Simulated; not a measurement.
Results of a calculation; reference values are marked as such.
Pt I, configuration [Xe] 4f14 5d8 6s2 (not the ground configuration). Level of theory: Dirac Kohn-Sham, Wu-Cohen GGA, spin-unpolarised, spherical densities, finite nucleus; open shells fill j = l - 1/2 first; Fermi nuclear charge, rms radius 5.427 fm (a radial shooting solver on a logarithmic mesh with Libxc functionals).

Unscreened Slater integrals over Kohn-Sham orbitals (cm^-1). Large and small components are both included.

| integral | value |
|---|---|
| F0(6s1/2,6s1/2) | 70632 |
| F0(6s1/2,5d5/2) | 83737 |
| G2(6s1/2,5d5/2) | 21695 |
| F0(6s1/2,5d3/2) | 84533 |
| G2(6s1/2,5d3/2) | 19879 |
| F0(6s1/2,5p3/2) | 88857 |
| G1(6s1/2,5p3/2) | 6516.0 |
| F0(5d5/2,5d5/2) | 119540 |
| F2(5d5/2,5d5/2) | 60384 |
| F4(5d5/2,5d5/2) | 39453 |
| F0(5d5/2,5d3/2) | 122210 |
| F2(5d5/2,5d3/2) | 61818 |
| G2(5d5/2,5d3/2) | 61730 |
| G4(5d5/2,5d3/2) | 40396 |
| F0(5d5/2,5p3/2) | 139720 |
| F2(5d5/2,5p3/2) | 67228 |
| G1(5d5/2,5p3/2) | 80352 |
| G3(5d5/2,5p3/2) | 49408 |
| F0(5d3/2,5d3/2) | 125060 |
| F2(5d3/2,5d3/2) | 63487 |
| F0(5d3/2,5p3/2) | 143980 |
| F2(5d3/2,5p3/2) | 70709 |
| G1(5d3/2,5p3/2) | 86174 |
| G3(5d3/2,5p3/2) | 53020 |
| F0(5p3/2,5p3/2) | 174660 |
| F2(5p3/2,5p3/2) | 93919 |

Time and hardware: the run behind this took 0.22 s of wall time on one thread (processor not recorded).
